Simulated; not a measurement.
The gradient vanishes at this geometry of diphosphane.

```xyz
6

P     -0.9487    -0.7460    -0.0259
P      1.1875    -0.1857     0.1135
H     -1.5455     0.5312     0.0341
H     -0.9649    -0.8055    -1.4355
H      1.1049     1.1886    -0.1957
H      1.1669     0.0174     1.5096
```
Charge 0, spin multiplicity 1.

Question: Minimum or saddle, according to frozen-core MP2/def2-TZVP, restricted?

Answer: Minimum. Vibrational wavenumbers (cm⁻¹): 221, 455, 635, 662, 829, 896, 1140, 1152, 2474, 2479, 2489, 2493.
